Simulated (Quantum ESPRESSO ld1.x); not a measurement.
These are the eigenvalues of the occupied orbitals of an atom or ion with whole-number occupations (hartree). All-electron calculation, scalar-relativistic Kohn-Sham, LDA (Slater exchange, Perdew-Zunger correlation), spin-polarised, spherical densities, point nucleus. Program: ld1.x of Quantum ESPRESSO 7.5.

orbital  eigenvalue
1s         -4556.93
2s         -1075.70
2p         -941.963
3s         -439.733

Which element is it, and in what charge state? The configuration may be excited. Open shells, if any, are filled with parallel spins first.

Answer. Z = 92, uranium, charge +80: U80+ in [Ne] 3s2. The list shows which subshells hold electrons but not how many an open one holds; the 1s level, -4556.9 hartree, gives Z - s = 95.5 by -(Z - s)^2/2, which with screening and relativity narrows Z to a few neighbours, and the depths of the outer levels then fix element, charge and occupations together.

Time and hardware: the calculation behind this needed 0.55 s on one thread (processor not recorded).
